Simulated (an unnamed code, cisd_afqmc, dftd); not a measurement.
Species: C2HCl2F, charge 0, singlet. C2HCl2F (1,1-dichloro-2-fluoroethene, SMILES FC=C(Cl)Cl).
B3LYP-D3(BJ)/def2-TZVP minimum from the unnamed code:
```xyz
6

F      2.1864     0.6556     0.2364
C      1.3355    -0.3414    -0.0221
C      0.0223    -0.1527    -0.0334
Cl    -0.7019     1.3728     0.2794
Cl    -1.0412    -1.4694    -0.3722
H      1.8080    -1.2927    -0.2162
```

Quantity: enthalpy of formation at 298 K (by atomisation, with harmonic B3LYP-D3(BJ) thermal terms and the atoms' measured values of the G2/97 table; no spin-orbit terms), in kcal/mol. UHF or UKS for unpaired electrons; spin-orbit terms are left out. Cores are frozen in correlated methods. Rows without X2C or -DK are non-relativistic. AFQMC/CISD: phaseless, guided by CISD from CCSD amplitudes; bars are statistical, one sigma. Outlying blocks are dropped, and bars are widened where a walk drifts. Over all cases where full CI ran beside it in this data, AFQMC minus full CI had a median of +0.1 mEh and passed +0.4 mEh in a tenth of the cases. CBS(X,Y): correlation extrapolated as X^-3, Hartree-Fock from the larger set. A bracket is a step between two methods taken in the basis named. Functionals run without relativity, which enters their misses. Double hybrids freeze cores in their MP2 part. '+ core + X2C': CCSD(T) terms for core correlation (cc-pwCVTZ, 1s frozen past Ne) and scalar relativity (cc-pVTZ-DK). For partners of very few electrons the exact lower level stands in for a higher one. The restricted determinant of C2HCl2F (FC=C(Cl)Cl, singlet) is unstable towards broken spin symmetry in at least one set run.

| level | program | enthalpy of formation at 298 K (kcal/mol) | difference against the last row |
|---|---|---|---|
| PBE0-D3(BJ)/def2-TZVPD | unnamed code + dftd3 | -51.3 | -8.8 |
| CAM-B3LYP-D4/def2-TZVPD | unnamed code + dftd4 | -39.1 | 3.4 |
| B2GP-PLYP-D4/def2-TZVPD | unnamed code + dftd4 | -33.4 | 9.1 |
| MP2/cc-pV(T+d)Z | unnamed code | -46.3 | -3.8 |
| CCSDT(Q)/cc-pV(D+d)Z | unnamed code | 9.2 | 51.7 |
| AFQMC/CISD/cc-pV(T+d)Z | cisd_afqmc | -21.7 ± 0.3 | 20.8 |
| CCSD(T)/CBS(cc-pV(T+d)Z,cc-pV(Q+d)Z) + [AFQMC/CISD - CCSD(T)]/cc-pV(T+d)Z + core + X2C | unnamed code + cisd_afqmc | -42.1 ± 0.3 | 0.4 |
| CCSD(T)/CBS(cc-pV(T+d)Z,cc-pV(Q+d)Z) + [CCSDT(Q) - CCSD(T)]/cc-pV(D+d)Z + core + X2C | unnamed code | -42.5 | 0.0 |
